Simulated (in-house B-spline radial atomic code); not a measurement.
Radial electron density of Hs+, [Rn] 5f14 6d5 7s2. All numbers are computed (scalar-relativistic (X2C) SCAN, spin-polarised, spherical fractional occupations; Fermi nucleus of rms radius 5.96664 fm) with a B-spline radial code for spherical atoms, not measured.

One-electron X2C: radii and densities carry no picture-change correction, so inner-shell <1/r> comes out high (for 1s by about 2 % at Z = 33, 5 % at 54, 10 % at 75, 30 % at 118) and <r> low.

Columns: r (bohr), 4πr²n(r) (electrons per bohr), bar.

```
0.000185    19.18 ####
0.000233    24.74 #####
0.000294    31.49 ######
 0.00037    39.52 ########
0.000466    49.13 ##########
0.000587    60.49 ############
0.000739    73.72 ###############
 0.00093    88.83 ##################
 0.00117    105.7 #####################
 0.00148    124.3 #########################
 0.00186      143 ############################
 0.00234    160.9 ################################
 0.00295    176.3 ###################################
 0.00371    186.5 #####################################
 0.00467    189.7 #####################################
 0.00588    184.3 ####################################
 0.00741    171.1 ##################################
 0.00933    154.5 ###############################
  0.0118    142.5 ############################
  0.0148    144.7 #############################
  0.0186    165.5 #################################
  0.0235    198.8 #######################################
  0.0296    222.8 ############################################
  0.0372      218 ###########################################
  0.0469    189.5 #####################################
   0.059      174 ##################################
  0.0743    196.3 #######################################
  0.0936    221.5 ############################################
   0.118    196.1 #######################################
   0.148    152.3 ##############################
   0.187    155.6 ###############################
   0.235    169.5 #################################
   0.296    126.1 #########################
   0.373    74.61 ###############
    0.47    66.55 #############
   0.592    64.77 #############
   0.746    46.53 #########
   0.939    29.49 ######
    1.18    18.65 ####
    1.49    10.86 ##
    1.88    5.947 #
    2.36    3.267 #
    2.97    1.579 
    3.75   0.5477 
    4.72   0.1191 
    5.94  0.01461 
    7.48 0.000861 
    9.42 2.35e-05
```

On this grid the curve has 4 maxima, near 0.00467, 0.0296, 0.0936, 0.235 bohr.

The 7s down radial function P(r) = rR(r), positive near the nucleus:

```
r (bohr)          P
0.000185    0.02984
0.000294    0.03816
0.000466    0.04747
0.000739    0.05772
 0.00117    0.06815
 0.00186     0.0771
 0.00295     0.0808
 0.00467     0.0732
 0.00741    0.04608
  0.0118  -0.006061
  0.0186   -0.06815
  0.0296   -0.09123
  0.0469  -0.007624
  0.0743     0.1191
   0.118    0.02983
   0.187    -0.1708
   0.296    0.08133
    0.47      0.169
   0.746    -0.3223
    1.18   -0.05361
    1.88     0.6162
    2.97     0.6162
    4.72      0.217
    7.48    0.02172
```

Run time: the calculation behind this took 0.61 s of wall time on one thread (processor not recorded).
